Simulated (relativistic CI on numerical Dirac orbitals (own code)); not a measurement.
**Bk²⁺: q coefficients and field-shift factors**

Calculated at this level of theory: Dirac-Coulomb-Breit CI, KLI orbitals optimised for each configuration, valence Slater integrals scaled by 0.85, P86 correlation energy added to each configuration, derivatives by finite differences, QED left out (own radial code, finite nucleus).

CI space (outside the closed core [Rn]): 5f⁹. The list is cut by size and lacks configurations that can hold low levels.

With x = (α/α₀)² − 1 an excitation energy changes as ω = ω₀ + qx; K = 2q/ω₀ is the relative enhancement. Terms are leading LS components, so labels can repeat. The field-shift factor is F = δν/δ⟨r²⟩ for the transition from the lowest level.

Lowest level 5f⁹ ⁶H°15/2.

```tsv
Level	ω₀ (cm⁻¹)	q (cm⁻¹)	K	F (GHz/fm²)
5f⁹ ⁶H°13/2	6370.5	5850	1.84	3.39
5f⁹ ⁶F°11/2	6692.8	782.9	0.234	1.93
5f⁹ ⁴F°9/2	6869.2	-1623	-0.472	1.27
5f⁹ ⁶H°11/2	9932.6	6582	1.33	4.43
5f⁹ ⁶H°9/2	11080.4	6468	1.17	4.83
5f⁹ ⁶F°7/2	12002.2	5029	0.838	4.6
5f⁹ ⁶F°3/2	12195.7	-1604	-0.263	2.6
5f⁹ ⁶H°7/2	12691.8	5833	0.919	5.07
5f⁹ ⁶H°5/2	13723.6	5623	0.819	5.28
5f⁹ ²K°15/2	13995.5	-116.7	-0.0167	3.5
5f⁹ ⁶F°5/2	14510.2	6804	0.938	5.75
5f⁹ ⁶F°1/2	15195.1	5251	0.691	5.44
5f⁹ ⁴K°17/2	18116.7	1532	0.169	4.95
```

Correlation outside the listed configurations is missing or only estimated: errors of thousands of cm⁻¹ between configurations and terms are usual at this charge. Rates and lifetimes follow the computed energies and can be off by large factors. The fine structure of a lone outer electron comes out too small, for d and f at times inverted, and misplaced configurations move strength between like terms.
